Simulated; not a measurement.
A set of 12 reactions (hydrogen abstraction), with CCSD(T)/CBS values in kJ/mol:

```tsv
reaction	ΔE
`Cl[SiH2][SeH]` + `[OH]`• → `Cl[SiH][SeH]`• + H₂O	-136.3
`C[SiH2]C#N` + Cl• → `C[SiH]C#N`• + HCl	-39.8
`C[CH2][GaH][Cl]` + Cl• → `C[CH2][Ga][Cl]`• + HCl	-99.4
`[OH][GeH]([F])[F]` + `F[C](F)F`• → `[OH][Ge]([F])[F]`• + `FC(F)F`	-82.2
`O[SiH](F)S` + `F[C](F)F`• → `O[SiH](F)[S]`• + `FC(F)F`	-77.2
`COC` + `[OH]`• → `[CH2]OC`• + H₂O	-94.4
`C[Si](F)(F)F` + H• → `[CH2][Si](F)(F)F`• + H₂	1.6
`C[O][InH][O]C` + `[CH3]`• → `C[O][In][O]C`• + CH₄	-161.2
`FCI` + F• → `F[CH]I`• + H–F	-147.6
`Cl[SiH2][SeH]` + H• → `Cl[SiH][SeH]`• + H₂	-67.4
`COC` + Cl• → `[CH2]OC`• + HCl	-15.4
`[Br][SnH3]` + `F[C](F)F`• → `[Br][SnH2]`• + `FC(F)F`	-144.4
```

Computed with an electronic-structure code on PBE0-D4/def2-TZVP structures; ΔE is electronic, products minus reactants. CCSD(T)/CBS adds triple-zeta CCSD(T) − MP2 to the extrapolated MP2 energy (def2 sets, frozen cores). This one scheme is used for every species, atoms too. Functionals use def2-TZVPP. B3LYP here is the variant with VWN-RPA as its local correlation; programs differ in this. Open shells (•) are unrestricted, without spin–orbit coupling. Spin–orbit coupling would lower the free atoms: a little for Cl, F. Elements past krypton have def2 core potentials. For Br, Ga, Ge, I, In, Se, Sn outer-core shells are correlated without core-valence functions, so the limit isn't a true one: a few kJ/mol of doubt a bond, and 10 to 20 or more in all where bonds break to atoms. Scalar relativity is left out up to krypton. Each species was taken in one conformer, which may not be the lowest.

(1) Give the mean, mean absolute and largest difference (level minus CCSD(T)/CBS, kJ/mol) for: r2SCAN-D4, B3LYP-D4, ωB97M-V, B2PLYP, PBE-QIDH, PBE0, r2SCANh, CAM-B3LYP, HF/def2-SVP, HF/def2-TZVPP, MP2/def2-TZVPP, SCS-MP2/def2-TZVPP, CCSD/def2-TZVPP, CCSD(T)/def2-TZVPP. (Best estimate.)

The largest T1 diagnostic in the set is 0.022, for `C[SiH]C#N`• (customary mark 0.045).

CCSD(T)/CBS is a level of theory with its own doubt, and the functionals carry their triple-zeta basis error, so these figures describe this set and don't rank the functionals.

Answers

(1) Computed: 
| level | mean | mean absolute | largest |
| --- | --- | --- | --- |
| r2SCAN-D4 | -6.6 | 10.7 | -20.6 |
| B3LYP-D4 | -5.0 | 7.2 | -20.3 |
| ωB97M-V | -0.5 | 6.0 | -14.9 |
| B2PLYP | -1.7 | 3.9 | -12.7 |
| PBE-QIDH | 3.0 | 4.9 | 11.8 |
| PBE0 | -3.1 | 7.8 | -15.5 |
| r2SCANh | -3.8 | 8.5 | -16.7 |
| CAM-B3LYP | -0.6 | 3.1 | -6.5 |
| HF/def2-SVP | 40.5 | 43.1 | 102.9 |
| HF/def2-TZVPP | 36.0 | 39.0 | 88.7 |
| MP2/def2-TZVPP | -0.5 | 7.5 | 19.4 |
| SCS-MP2/def2-TZVPP | 5.3 | 8.0 | 19.9 |
| CCSD/def2-TZVPP | 6.4 | 8.2 | 16.2 |
| CCSD(T)/def2-TZVPP | 3.5 | 4.1 | 10.6 |

Wall-clock times of runs on species here (2 to 12 atoms): PBE0-D4/def2-TZVPP single point (29 runs), 0.05 to 12 s each on 2 to 4 threads, plus one NVIDIA H100 GPU for one of the runs; r2SCAN-D4/def2-TZVPP single point (29 runs), 0.2 to 23 s each on 2 to 4 threads, plus one NVIDIA H100 GPU for one of the runs; wB97M-V/def2-TZVPP single point (29 runs), 0.15 to 42 s each on 2 to 4 threads, plus one NVIDIA H100 GPU for one of the runs; PBE0-D4/def2-TZVP vibrational analysis (29 runs), 0.15 s to 3.9 min each on 2 to 4 threads, plus one NVIDIA H100 GPU for one of the runs. They ran on various AMD EPYC, Arm Neoverse and Intel Xeon processors (where recorded). Some hosts and some GPUs were shared, so the times are rough. The program was a development build.
